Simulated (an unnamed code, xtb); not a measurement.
One start relaxed at several levels (xtb for GFN2-xTB, else the unnamed code in def2-TZVP; correlated levels with the program's default frozen cores; the unnamed code runs unrestricted): AlH4, start shape: seesaw.

```xyz
5

Al     0.2532    -0.1543     0.0331
H      0.7143     0.8230     1.0617
H     -0.2078    -1.1316    -0.9956
H      0.1745     0.9433    -0.9744
H     -0.9343    -0.4804     0.8751
```
Charge 0, spin multiplicity 2.

Bonds are judged by distance (1.2 times the sum of covalent radii, 1.32 for bridging hydrogen, 1.5 where pieces are held stiffly; atoms across a flat four-ring of two O, N, S or halogen bridges, and doubly bridged s-block atoms, are not joined).

The multiplicity alone is fixed; the levels may sit in different spatial states.

| level | first stationary point | lowering from it (kcal/mol) | final structure | point group | Al–H bonds (Å) | lowest mode (cm⁻¹) | rough cost (core-s, shared machine) |
|---|---|---|---|---|---|---|---|
| GFN2-xTB | minimum | 0.0 | same bonds, tetrahedral | Td | 1.604 | 440 | - |
| HF | very flat minimum (lowest mode 19 cm⁻¹; its symmetry is not resolved) | 0.0 | separated AlH3 + H (closest contact Al···H 4.0 Å), [AlH3].[H] | Cs | 1.578 | 19 | 6 |
| MP2 | minimum | 0.0 | complex of AlH3 + H (closest contact Al···H 2.4 Å), [AlH3].[H] | C3v | 1.578 | 211 | 10 |
| CCSD(T) | minimum | 0.0 | ___ | C3v | ___ | ___ | 100 |

Estimate the withheld CCSD(T) entries.


- CCSD(T), final structure: complex of AlH3 + H (closest contact Al···H 2.2 Å), [AlH3].[H]
- CCSD(T), Al–H bonds (Å): 1.583
- CCSD(T), lowest mode (cm⁻¹): 128

GFN2-xTB: This xTB method has no spin polarisation; the multiplicity only sets the occupations.
HF: At the end point <S²> = 0.75.
HF, MP2, CCSD(T): Which piece holds the spin is not read from the run.
HF: Distances between the pieces and their soft modes are only loosely converged.
MP2, CCSD(T): At the end point <S²> of the reference = 0.75.
